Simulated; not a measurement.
Se III, configuration [Ar] 3d10 4s1 4p2 4f1 (not the ground configuration).

Method: Dirac Kohn-Sham, PW91, spin-unpolarised, spherical densities, finite nucleus; open shells fill j = l - 1/2 first; Fermi nuclear charge, rms radius 4.14 fm; computed with a radial shooting solver on a logarithmic mesh with Libxc functionals.

Energy parts (hartree):
part                       energy
total                 -2428.17375
kinetic                2486.43159
electron-nucleus      -5826.27998
Hartree                 999.12437
exchange-correlation    -87.44973

Orbitals (lengths in bohr, moments of r in powers of bohr):
orbital,occ.,eigenvalue (hartree),<r>,small-component weight
1s1/2,2,-460.6941,0.04408,1.52e-02
2s1/2,2,-60.24445,0.1957,2.98e-03
2p1/2,2,-54.17998,0.1685,2.97e-03
2p3/2,4,-52.64400,0.1723,2.91e-03
3s1/2,2,-9.02909,0.5736,7.07e-04
3p1/2,2,-6.95346,0.5816,6.56e-04
3p3/2,4,-6.73697,0.5921,6.38e-04
3d3/2,4,-3.15463,0.6230,5.17e-04
3d5/2,6,-3.12144,0.6271,5.12e-04
4s1/2,1,-1.64040,1.636,1.20e-04
4p1/2,2,-1.17931,1.863,9.37e-05
4p3/2,0,-1.15731,1.889,9.16e-05
4f5/2,1,-0.23245,5.496,9.56e-06
4f7/2,0,-0.23244,5.496,9.56e-06

The highest occupied level is 4f5/2 at -6.325 eV. The configuration is held as typed, so some empty levels lie below it. The electron density at the nucleus is 3.974e+04 e/bohr^3.

Time and hardware: the run behind this needed 0.13 s of wall time on one thread (processor not recorded).
